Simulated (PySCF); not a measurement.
Compound: C₂H₈BPSi.
SMILES with atom numbers: `[CH2:1]=[CH:2][BH:3][PH:4][SiH3:5]` (hydrogens: H6, H7 on C1; H8 on C2; H9 on B3; H10 on P4; H11, H12, H13 on Si5)

Computed with PBE0-D3(BJ)/def2-SVP geometry optimisation, gas phase (PySCF 2.14.0).

Problem. List the bond lengths, angles and torsions at this level.

Solution. 
| bond | length (bohr) | order |
| --- | --- | --- |
| C1=C2 | 2.540 | double |
| C2–B3 | 2.925 | single |
| B3–P4 | 3.565 | single |
| P4–Si5 | 4.246 | single |
| C1–H6 | 2.070 | single |
| C1–H7 | 2.071 | single |
| C2–H8 | 2.075 | single |
| B3–H9 | 2.290 | single |
| P4–H10 | 2.691 | single |
| Si5–H11, Si5–H12, Si5–H13 | 2.822 | single |

Bonds in one row agree within 0.02 bohr and their mean is given. Orders are formal, as drawn. A selection of angles:
| angle | degrees |
| --- | --- |
| C2–C1–H6 | 122.3 |
| C2–C1–H7 | 121.6 |
| H6–C1–H7 | 116.1 |
| C1–C2–B3 | 124.3 |
| C1–C2–H8 | 117.2 |
| B3–C2–H8 | 118.4 |
| C2–B3–P4 | 125.4 |
| C2–B3–H9 | 119.7 |
| P4–B3–H9 | 114.6 |
| B3–P4–Si5 | 100.4 |
| B3–P4–H10 | 104.2 |
| Si5–P4–H10 | 101.0 |
| P4–Si5–H11 | 106.6 |
| P4–Si5–H12 | 114.4 |
| H11–Si5–H12 | 109.1 |

Torsions: C1–C2–B3–P4 -17° (synperiplanar); C2–B3–P4–Si5 -137° (anticlinal). The mirror-image conformer, all signs reversed, is as good.

P4 (three-coordinate phosphorus) is pyramidal (angles 104.2°, 101.0° and 100.4°, sum 305.5°, 0.78 Å off the plane of its three neighbours). Si5 (SiH3 silicon) is distorted tetrahedral (angles from 106.6° to 114.4°). B3 (three-coordinate boron) is planar (angles 125.4°, 119.7° and 114.6°, sum 359.7°, 0.04 Å off the plane of its three neighbours). Of the pairs four or more bonds apart, P4···H7 is among the closest relative to their van der Waals radii: 3.04 Å, 101 % of the sum of Bondi's values.

Point group: C1 (no symmetry element, even within 0.4 Å). Not checked by PBE0-D3(BJ)/def2-SVP frequencies. The numbers are those of one conformer.

Timing: the PBE0-D3(BJ)/def2-SVP geometry optimisation behind this (13 atoms in its input) took 28 s of wall time on one thread of Arm Neoverse V2, with a peak memory of 0.51 GiB. The host was shared with other jobs.
